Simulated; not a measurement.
Coulomb parameter of the 5f shell of the curium ion Cm2+ in the model configuration [Rn] 5f6 7p2, as a second difference U = [E(n + 0.25) + E(n - 0.25) - 2 E(n)] / (0.25)^2 with all orbitals relaxed. "Bare": the charge of the atom changes with n. "Screened": the 7p shell takes up the change at fixed total charge, which measures U(5f,5f) + U(7p,7p) - 2 U(5f,7p). Method: Dirac Kohn-Sham, PBE, spin-unpolarised, spherical densities, finite nucleus; open shells are shared between the two j in proportion to 2j + 1; Fermi nuclear charge, rms radius 5.8153 fm; computed with a radial shooting solver on a logarithmic mesh with Libxc functionals.

case                 configuration  E - E(n) (eV)
start                 [Rn] 5f6 7p2          0.000
bare +0.25         [Rn] 5f6.25 7p2         -7.225
bare -0.25         [Rn] 5f5.75 7p2          8.117
screened +0.25  [Rn] 5f6.25 7p1.75         -4.057
screened -0.25  [Rn] 5f5.75 7p2.25          4.421

U(bare) = 14.285 eV, U(screened by 7p) = 5.817 eV.

Timing: 5 timed runs behind this took 0.14 to 0.15 s of wall time each (median 0.15 s), on one thread (processor not recorded).
